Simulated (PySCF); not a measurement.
PySCF input (M06-2X/def2-TZVPD):

```python
from pyscf import gto, scf, dft

mol = gto.M(
    atom='''
    Ge   -0.00000000   -0.00000000   -0.04867710
    H     0.00000000    0.00000000    1.55766720
    ''',
    basis='def2-tzvpd',
    charge=-1,
    spin=2,
    symmetry='C2v',
    verbose=4,
)

mf = dft.UKS(mol, xc='m062x').density_fit(auxbasis='def2-universal-jkfit')
mf.grids.level = 4
mf.conv_tol = 1e-9
mf.max_cycle = 100
mf.max_memory = 1500
mf.kernel()
if not mf.converged:
    mf = mf.newton()
    mf.kernel(mf.make_rdm1())
mf.analyze()
```

Output from the last SCF cycle on, cut off partway through the beta orbital energies:

```
Extra cycle  E= -2077.56583356385  delta_E= -2.09e-11  |g|= 9.63e-07  |ddm|= 9.56e-06
converged SCF energy = -2077.56583356385  <S^2> = 2.0077598  2S+1 = 3.0051687
**** SCF Summaries ****
Total Energy =                       -2077.565833563852721
Nuclear Repulsion Energy =              10.541744225966999
One-electron Energy =                -2925.448362771836855
Two-electron Energy =                  837.340784982017567
Two-electron Coulomb Energy =          916.954071998248764
DFT Exchange-Correlation Energy =      -79.613287016231226
HOMO-LUMO gap [eV] =                     3.361729299382259
Wave-function symmetry = A2
alpha occupancy for each irrep:     A1   A2   B1   B2
                                     9    1    4    4
beta  occupancy for each irrep:     A1   A2   B1   B2
                                     9    1    3    3
**** MO energy ****
alpha MO #1 (A1 #1), energy= -400.746393236149 occ= 1
alpha MO #2 (A1 #2), energy= -50.2564778247663 occ= 1
alpha MO #3 (B1 #1), energy= -44.7809339646197 occ= 1
alpha MO #4 (B2 #1), energy= -44.7809339646197 occ= 1
alpha MO #5 (A1 #3), energy= -44.7786703119605 occ= 1
alpha MO #6 (A1 #4), energy= -6.22083181167054 occ= 1
alpha MO #7 (B1 #2), energy= -4.38451125969014 occ= 1
alpha MO #8 (B2 #2), energy= -4.38451125969015 occ= 1
alpha MO #9 (A1 #5), energy= -4.37951099027356 occ= 1
alpha MO #10 (A2 #1), energy= -1.11998740089643 occ= 1
alpha MO #11 (A1 #6), energy= -1.11998726427316 occ= 1
alpha MO #12 (A1 #7), energy= -1.11721651054405 occ= 1
alpha MO #13 (B1 #3), energy= -1.11668219275437 occ= 1
alpha MO #14 (B2 #3), energy= -1.11668219275437 occ= 1
alpha MO #15 (A1 #8), energy= -0.309096510723617 occ= 1
alpha MO #16 (A1 #9), energy= -0.0817883155640642 occ= 1
alpha MO #17 (B1 #4), energy= 0.0166666024248894 occ= 1
alpha MO #18 (B2 #4), energy= 0.0166666024248885 occ= 1
alpha MO #19 (A1 #10), energy= 0.212198741439324 occ= 0
alpha MO #20 (A1 #11), energy= 0.257601972539004 occ= 0
alpha MO #21 (B1 #5), energy= 0.280976812173394 occ= 0
alpha MO #22 (B2 #5), energy= 0.280976812173386 occ= 0
alpha MO #23 (A1 #12), energy= 0.283831070367357 occ= 0
alpha MO #24 (A2 #2), energy= 0.283831102369351 occ= 0
alpha MO #25 (A1 #13), energy= 0.326497476163503 occ= 0
alpha MO #26 (A1 #14), energy= 0.379783502466411 occ= 0
alpha MO #27 (B1 #6), energy= 0.443393212334443 occ= 0
alpha MO #28 (B2 #6), energy= 0.44339321233445 occ= 0
alpha MO #29 (B1 #7), energy= 0.549757054837816 occ= 0
alpha MO #30 (B2 #7), energy= 0.549757054837805 occ= 0
alpha MO #31 (A2 #3), energy= 0.554394731269718 occ= 0
alpha MO #32 (A1 #15), energy= 0.554394778212554 occ= 0
alpha MO #33 (A1 #16), energy= 0.578516644636311 occ= 0
alpha MO #34 (B1 #8), energy= 0.595771870437664 occ= 0
alpha MO #35 (B2 #8), energy= 0.595771870437669 occ= 0
alpha MO #36 (A1 #17), energy= 0.63671686555993 occ= 0
alpha MO #37 (A1 #18), energy= 0.808902413952976 occ= 0
alpha MO #38 (A1 #19), energy= 0.837288979845645 occ= 0
alpha MO #39 (B1 #9), energy= 1.2453209956475 occ= 0
alpha MO #40 (B2 #9), energy= 1.2453209956475 occ= 0
alpha MO #41 (A1 #20), energy= 1.24657011001128 occ= 0
alpha MO #42 (A2 #4), energy= 1.24657511510915 occ= 0
alpha MO #43 (B1 #10), energy= 1.28255277924779 occ= 0
alpha MO #44 (B2 #10), energy= 1.28255277924779 occ= 0
alpha MO #45 (A1 #21), energy= 1.29352659100598 occ= 0
alpha MO #46 (A2 #5), energy= 1.29353065487803 occ= 0
alpha MO #47 (A1 #22), energy= 1.31613628532562 occ= 0
alpha MO #48 (B1 #11), energy= 1.33278876310668 occ= 0
alpha MO #49 (B2 #11), energy= 1.33278876310668 occ= 0
alpha MO #50 (A1 #23), energy= 1.48435925334006 occ= 0
alpha MO #51 (B1 #12), energy= 2.05407667746677 occ= 0
alpha MO #52 (B2 #12), energy= 2.05407667746677 occ= 0
alpha MO #53 (A1 #24), energy= 2.49628589948632 occ= 0
alpha MO #54 (A1 #25), energy= 2.79696763923466 occ= 0
alpha MO #55 (A2 #6), energy= 2.99795241687984 occ= 0
alpha MO #56 (A1 #26), energy= 2.99795667227689 occ= 0
alpha MO #57 (B1 #13), energy= 3.03680191093846 occ= 0
alpha MO #58 (B2 #13), energy= 3.03680191093846 occ= 0
alpha MO #59 (A1 #27), energy= 3.12921960313556 occ= 0
alpha MO #60 (B1 #14), energy= 4.07994140464074 occ= 0
alpha MO #61 (B2 #14), energy= 4.07994140464074 occ= 0
alpha MO #62 (A1 #28), energy= 4.46192885125333 occ= 0
alpha MO #63 (A1 #29), energy= 5.52876489808137 occ= 0
beta  MO #1 (A1 #1), energy= -400.74349579377 occ= 1
beta  MO #2 (A1 #2), energy= -50.2554239000956 occ= 1
beta  MO #3 (A1 #3), energy= -44.7782016814934 occ= 1
beta  MO #4 (B1 #1), energy= -44.777775988216 occ= 1
beta  MO #5 (B2 #1), energy= -44.777775988216 occ= 1
beta  MO #6 (A1 #4), energy= -6.217632808476 occ= 1
beta  MO #7 (A1 #5), energy= -4.37945249933216 occ= 1
beta  MO #8 (B1 #2), energy= -4.37855802398085 occ= 1
beta  MO #9 (B2 #2), energy= -4.37855802398086 occ= 1
beta  MO #10 (A2 #1), energy= -1.11651432943876 occ= 1
beta  MO #11 (A1 #6), energy= -1.11651423767487 occ= 1
beta  MO #12 (A1 #7), energy= -1.11637064574153 occ= 1
beta  MO #13 (B1 #3), energy= -1.11513172673891 occ= 1
beta  MO #14 (B2 #3), energy= -1.11513172673891 occ= 1
beta  MO #15 (A1 #8), energy= -0.247338380549708 occ= 1
beta  MO #16 (A1 #9), energy= -0.0563729088583527 occ= 1
beta  MO #17 (A1 #10), energy= 0.140207876541226 occ= 0
beta  MO #18 (B1 #4), energy= 0.176140425594527 occ= 0
beta  MO #19 (B2 #4), energy= 0.176140425594527 occ= 0
beta  MO #20 (A2 #2), energy= 0.198670929590369 occ= 0
beta  MO #21 (A1 #11), energy= 0.198671056052076 occ= 0
beta  MO #22 (A1 #12), energy= 0.233460372114676 occ= 0
beta  MO #23 (B1 #5), energy= 0.235363092571448 occ= 0
beta  MO #24 (B2 #5), energy= 0.235363092571448 occ= 0
beta  MO #25 (A1 #13), energy= 0.319280958700847 occ= 0
beta  MO #26 (A1 #14), energy= 0.376097260602331 occ= 0
beta  MO #27 (B1 #6), energy= 0.424936971162392 occ= 0
beta  MO #28 (B2 #6), energy= 0.424936971162392 occ= 0
beta  MO #29 (A1 #15), energy= 0.540756191835708 occ= 0
beta  MO #30 (A2 #3), energy= 0.540756335616897 occ= 0
beta  MO #31 (B1 #7), energy= 0.556012509368085 occ= 0
beta  MO #32 (B2 #7), energy= 0.556012509368084 occ= 0
beta  MO #33 (A1 #16), energy= 0.560679845115078 occ= 0
beta  MO #34 (B1 #8), energy= 0.58355517071994 occ= 0
beta  MO #35 (B2 #8), energy= 0.58355517071994 occ= 0
beta  MO #36 (A1 #17), energy= 0.625385950200553 occ= 0
beta  MO #37 (A1 #18), energy= 0.818169256166255 occ= 0
beta  MO #38 (A1 #19), energy= 0.831513875552352 occ= 0
beta  MO #39 (A1 #20), energy= 1.25643677566471 occ= 0
```
